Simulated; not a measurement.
The numbers below are computed, except where a source is named.
Ag16+, configuration [Ar] 3d9.5 4s2 4p1 5p0.5 (fractional occupations, a model configuration).

Level of theory: Dirac Kohn-Sham, SOGGA, spin-unpolarised, spherical densities, point nucleus; open shells are shared between the two j in proportion to 2j + 1 (a radial shooting solver on a logarithmic mesh with Libxc functionals).

Energy parts (eV):
| part | energy |
|---|---|
| total | -141715.217 |
| kinetic | 148454.610 |
| electron-nucleus | -330328.465 |
| Hartree | 43744.719 |
| exchange-correlation | -3586.081 |

Orbitals (lengths in bohr, moments of r in powers of bohr; <r^-3> diverges for s and p1/2; r(max) is where P^2 peaks; r(90%) holds 90 % of the orbital's charge):
orbital      occ.  eigenvalue (eV)  <r^-3>      <r>  r(90%)   r(max)
1s1/2           2        -25738.16       -  0.03112  0.0558  0.02016
2s1/2           2        -4155.421       -   0.1345   0.208   0.1141
2p1/2           2        -3894.204       -   0.1140   0.187  0.08815
2p3/2           4        -3718.644    3500   0.1191   0.193  0.09240
3s1/2           2        -1089.250       -   0.3638   0.535   0.3306
3p1/2           2        -985.5988       -   0.3544   0.533   0.3166
3p3/2           4        -953.5412   650.4   0.3647   0.547   0.3262
3d3/2         3.8        -771.5794   101.3   0.3343   0.526   0.2679
3d5/2         5.7        -764.9852   95.43   0.3376   0.531   0.2706
4s1/2           2        -441.4367       -   0.7945    1.13   0.7626
4p1/2    0.333333        -403.6389       -   0.8130    1.16   0.7771
4p3/2    0.666667        -395.5297   166.3   0.8292    1.19   0.7942
4d3/2           0        -332.9012   24.06   0.8624    1.26   0.8163
4d5/2           0        -331.3332   22.71   0.8670    1.26   0.8212
4f5/2           0        -264.2038   3.775   0.8900    1.32   0.7767
4f7/2           0        -263.9673   3.741   0.8914    1.33   0.7780
5s1/2           0        -238.2474       -    1.421    1.98    1.441
5p1/2    0.166667        -221.8303       -    1.469    2.05    1.492
5p3/2    0.333333        -218.5931   66.61    1.491    2.08    1.517
6p1/2           0        -140.7706       -    2.298    3.16    2.440
6p3/2           0        -139.1055   34.35    2.325    3.20    2.470

The highest occupied level is 5p3/2 at -218.59 eV. The configuration is held as typed, so some empty levels lie below it. The density falls to 0.001 e/bohr^3 at r = 2.35 bohr. Summed over all electrons, <r^2> = 6.043 bohr^2, which gives a Langevin (diamagnetic) susceptibility term of -4.79 x 10^-6 cm^3/mol.

Run time: the run behind this took 0.12 s of wall time on one thread (processor not recorded).
